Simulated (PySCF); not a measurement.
A GIAO shielding run with PySCF (density fitting, scalar relativity only through the core potential, gas phase) on [PtBr6]2- (SMILES [Br][Pt-2]([Br])([Br])([Br])([Br])[Br]):

```
$ OMP_NUM_THREADS=1 python probes_run.py task.json out

{"job": {"kind": "nmr", "xc": "wB97X-D", "basis": {"default": "pcSseg-1", "Pt": "def2-TZVP"}, "pop": false}, "charge": -2, "multiplicity": 1}
Pt     0.013135    -0.014742    -0.009628
Br    -0.009076    -0.029584     2.500058
Br     0.032889     0.000228    -2.519393
Br     2.522713     0.016942     0.008077
Br    -2.496369    -0.045511    -0.029879
Br    -0.015848     2.495001     0.005340
Br     0.044416    -2.524353    -0.023136
```

Hardware: 1 thread of an Intel Xeon, shared host.

Task: How large is the calculation?

Result: 230 electrons, 286 basis functions and 1955 auxiliary functions.

Task: How long does it take, and how much memory does it need?

Result: 7.5 min of wall time, with 14 SCF cycles and 8 response iterations; peak memory 2 GiB. Times on a shared host scatter by some tens of per cent.

Task: And these other runs on the same molecule and hardware: GIAO shielding at PBE0/pcSseg-1 (def2-TZVP on Pt)?

Result: PBE0/pcSseg-1 (def2-TZVP on Pt): 286 functions, 7.8 min.
